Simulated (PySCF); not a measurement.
**Computed vibrations of [RaCl3(H2O)]−**

[RaCl3(H2O)]− (singlet). PySCF 2.14.0, RKS PBE0, Ra CRENBL with ECP78, Cl def2-SVP, O def2-SVP, H def2-SVP; non-relativistic Hamiltonian with scalar-relativistic core potentials where named; density fitting; no spin-orbit coupling. Central differences of gradients.

```xyz
7

Ra    0.1056   -0.0107    0.0107
Cl    1.5816    1.7975    1.7766
Cl   -2.7625   -0.6586    0.6586
Cl    1.5816   -1.7766   -1.7975
O    -2.0558    1.4107   -1.4107
H    -2.4747    1.5793   -0.5500
H    -2.4747    0.5500   -1.5793
```

Run from Python with OMP_NUM_THREADS=2. Where DIIS fails, smearing, a level shift and second-order steps follow.
It took 2.9 min on 2 threads of AMD EPYC 7R43 64-Core Processor (Zen 3), on a shared host.

(1) What are the harmonic wavenumbers and infrared intensities?

(2) Is this a minimum?

Answers

(1) Modes are labelled in Cs; negative numbers are unstable modes, those under 60 cm⁻¹ near the noise; a finer grid moves soft modes by up to 10 cm⁻¹.
| cm⁻¹ | km/mol | symmetry |
| --- | --- | --- |
| -269 | – | a'' |
| 34 | 6.3 | a'' |
| 38 | 15.9 | a' |
| 45 | 21.8 | a' |
| 58 | 1.5 | a'' |
| 150 | 36.2 | a' |
| 167 | 8.2 | a' |
| 225 | 26.4 | a' |
| 228 | 71.9 | a'' |
| 236 | 31.0 | a' |
| 520 | 2.0 | a'' |
| 708 | 376.7 | a' |
| 1668 | 142.4 | a' |
| 3778 | 79.8 | a' |
| 3803 | 56.0 | a'' |

(2) No: 1 unstable; the lowest moves the atoms so:
```
Ra   0.00  0.00  0.00
Cl   0.00  0.00  0.00
Cl   0.00 -0.01 -0.01
Cl   0.00  0.00  0.00
O    0.00 -0.01 -0.01
H    0.12  0.69 -0.11
H   -0.12 -0.11  0.69
```
